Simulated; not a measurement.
Results of a calculation; reference values are marked as such.
Ionisation ladder of astatine, from At44+ to At65+. Each ion is in the ground configuration listed by NIST, and IE = E(next ion) - E(this ion). Code: a radial shooting solver on a logarithmic mesh with Libxc functionals. Model: scalar-relativistic Kohn-Sham, exchange-only LDA, spin-polarised, spherical densities, point nucleus; open shells are filled with parallel spins first (spin-orbit coupling, left out, can overturn this in heavy ions).

At44+: configuration [Kr] 4d5; IE, Delta-SCF (eV) 2291.3; -e(HOMO) (eV) 2260.1; HOMO 4d up; <r> HOMO (bohr) 0.347; IE, NIST (eV) 2266; kind theory; error (eV) +25.3
At45+: configuration [Kr] 4d4; IE, Delta-SCF (eV) 2356.7; -e(HOMO) (eV) 2325.3; HOMO 4d up; <r> HOMO (bohr) 0.345; IE, NIST (eV) 2373; kind theory; error (eV) -16.3
At46+: configuration [Kr] 4d3; IE, Delta-SCF (eV) 2422.5; -e(HOMO) (eV) 2390.9; HOMO 4d up; <r> HOMO (bohr) 0.343; IE, NIST (eV) 2439; kind theory; error (eV) -16.5
At47+: configuration [Kr] 4d2; IE, Delta-SCF (eV) 2488.6; -e(HOMO) (eV) 2456.9; HOMO 4d up; <r> HOMO (bohr) 0.341; IE, NIST (eV) 2510; kind theory; error (eV) -21.4
At48+: configuration [Kr] 4d1; IE, Delta-SCF (eV) 2555.0; -e(HOMO) (eV) 2523.2; HOMO 4d up; <r> HOMO (bohr) 0.339; IE, NIST (eV) 2576; kind theory; error (eV) -21.0
At49+: configuration [Kr]; IE, Delta-SCF (eV) 2896.0; -e(HOMO) (eV) 2865.2; HOMO 4p; <r> HOMO (bohr) 0.340; IE, NIST (eV) 2841; kind theory; error (eV) +55.0
At50+: configuration [Ar] 3d10 4s2 4p5; IE, Delta-SCF (eV) 2961.4; -e(HOMO) (eV) 2930.8; HOMO 4p down; <r> HOMO (bohr) 0.339; IE, NIST (eV) 2905; kind theory; error (eV) +56.4
At51+: configuration [Ar] 3d10 4s2 4p4; IE, Delta-SCF (eV) 3026.0; -e(HOMO) (eV) 2995.9; HOMO 4p down; <r> HOMO (bohr) 0.337; IE, NIST (eV) 2977; kind theory; error (eV) +49.0
At52+: configuration [Ar] 3d10 4s2 4p3; IE, Delta-SCF (eV) 3109.0; -e(HOMO) (eV) 3077.4; HOMO 4p up; <r> HOMO (bohr) 0.336; IE, NIST (eV) 3042; kind theory; error (eV) +67.0
At53+: configuration [Ar] 3d10 4s2 4p2; IE, Delta-SCF (eV) 3175.9; -e(HOMO) (eV) 3144.5; HOMO 4p up; <r> HOMO (bohr) 0.334; IE, NIST (eV) 3312; kind theory; error (eV) -136.1
At54+: configuration [Ar] 3d10 4s2 4p1; IE, Delta-SCF (eV) 3241.9; -e(HOMO) (eV) 3211.0; HOMO 4p up; <r> HOMO (bohr) 0.332; IE, NIST (eV) 3388; kind theory; error (eV) -146.1
At55+: configuration [Ar] 3d10 4s2; IE, Delta-SCF (eV) 3588.9; -e(HOMO) (eV) 3558.5; HOMO 4s; <r> HOMO (bohr) 0.321; IE, NIST (eV) 3573; kind theory; error (eV) +15.9
At56+: configuration [Ar] 3d10 4s1; IE, Delta-SCF (eV) 3664.6; -e(HOMO) (eV) 3633.9; HOMO 4s up; <r> HOMO (bohr) 0.319; IE, NIST (eV) 3649; kind semi-emp.; error (eV) +15.6
At57+: configuration [Ar] 3d10; IE, Delta-SCF (eV) 6026.7; -e(HOMO) (eV) 5954.4; HOMO 3d; <r> HOMO (bohr) 0.148; IE, NIST (eV) 5976; kind theory; error (eV) +50.7
At58+: configuration [Ar] 3d9; IE, Delta-SCF (eV) 6179.2; -e(HOMO) (eV) 6106.4; HOMO 3d down; <r> HOMO (bohr) 0.147; IE, NIST (eV) 6122; kind theory; error (eV) +57.2
At59+: configuration [Ar] 3d8; IE, Delta-SCF (eV) 6332.6; -e(HOMO) (eV) 6259.4; HOMO 3d down; <r> HOMO (bohr) 0.146; IE, NIST (eV) 6279; kind theory; error (eV) +53.6
At60+: configuration [Ar] 3d7; IE, Delta-SCF (eV) 6486.8; -e(HOMO) (eV) 6413.3; HOMO 3d down; <r> HOMO (bohr) 0.145; IE, NIST (eV) 6445; kind theory; error (eV) +41.8
At61+: configuration [Ar] 3d6; IE, Delta-SCF (eV) 6641.6; -e(HOMO) (eV) 6567.8; HOMO 3d down; <r> HOMO (bohr) 0.144; IE, NIST (eV) 6604; kind theory; error (eV) +37.6
At62+: configuration [Ar] 3d5; IE, Delta-SCF (eV) 6841.3; -e(HOMO) (eV) 6765.0; HOMO 3d up; <r> HOMO (bohr) 0.143; IE, NIST (eV) 6759; kind theory; error (eV) +82.3
At63+: configuration [Ar] 3d4; IE, Delta-SCF (eV) 7001.9; -e(HOMO) (eV) 6925.1; HOMO 3d up; <r> HOMO (bohr) 0.142; IE, NIST (eV) 7068; kind theory; error (eV) -66.1
At64+: configuration [Ar] 3d3; IE, Delta-SCF (eV) 7163.5; -e(HOMO) (eV) 7086.2; HOMO 3d up; <r> HOMO (bohr) 0.141; IE, NIST (eV) 7230; kind theory; error (eV) -66.5
At65+: configuration [Ar] 3d2; IE, Delta-SCF (eV) 7325.7; -e(HOMO) (eV) 7248.1; HOMO 3d up; <r> HOMO (bohr) 0.140; IE, NIST (eV) 7410; kind theory; error (eV) -84.3

Reference values: NIST Atomic Spectra Database (exp. = measured, semi-emp. = semi-empirical, theory = theoretical value adopted there). The ionisation energy per charge of the ion left behind rises most, in proportion, at At57+ ([Ar] 3d10), from 64.291 to 103.91 eV. Open shells are spherical and high-spin; term and fine-structure splittings are not resolved. Spin-orbit splitting is averaged out at the scalar-relativistic level.

Cost: 23 timed runs behind this took 0.14 to 0.22 s of wall time each (median 0.17 s), on one thread (processor not recorded).
